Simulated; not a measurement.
The numbers below are computed, except where a source is named.
All-electron atom: Ru V in [Kr] 4d4 (the NIST ground configuration).

Level of theory: Dirac Kohn-Sham, XLYP, spin-unpolarised, spherical densities, point nucleus; open shells fill j = l - 1/2 first (a radial shooting solver on a logarithmic mesh with Libxc functionals).

Energy parts (eV):
part                       energy
total                 -123237.803
kinetic                128262.020
electron-nucleus      -296040.728
Hartree                 48161.317
exchange-correlation    -3620.413

Orbitals (lengths in bohr, moments of r in powers of bohr; <r^-3> diverges for s and p1/2; r(90%) holds 90 % of the orbital's charge):
orbital,occ.,eigenvalue (eV),r(90%),<r^-3>,<1/r>
1s1/2,2,-21984.77,0.0599,-,45.88
2s1/2,2,-3205.461,0.225,-,10.50
2p1/2,2,-2966.088,0.202,-,10.47
2p3/2,4,-2835.074,0.209,2803,9.922
3s1/2,2,-607.2528,0.594,-,3.625
3p1/2,2,-514.4359,0.598,-,3.528
3p3/2,4,-492.1918,0.613,482.9,3.394
3d3/2,4,-327.9020,0.608,72.16,3.218
3d5/2,6,-323.5650,0.613,68.46,3.183
4s1/2,2,-126.7550,1.45,-,1.373
4p1/2,2,-98.5491,1.58,-,1.261
4p3/2,4,-94.9437,1.62,78.50,1.223
4d3/2,4,-51.9349,2.10,7.772,0.9615
4d5/2,0,-51.4779,2.12,7.347,0.9529

The highest occupied level is 4d3/2 at -51.935 eV. For comparison, the ionisation energy in NIST's Atomic Spectra Database is 59 eV (theoretical). In exact Kohn-Sham theory the highest level is minus the ionisation energy, but local and semilocal functionals leave it too shallow, through self-interaction and a potential that decays too fast; potentials with the right tail come closer. The density falls to 0.001 e/bohr^3 at r = 3.02 bohr.

Beside tabulated values, note that spin-unpolarised runs miss the spin-polarisation part of the exchange energy of open shells.

Cost: the run behind this took 0.13 s of wall time on one thread (processor not recorded).
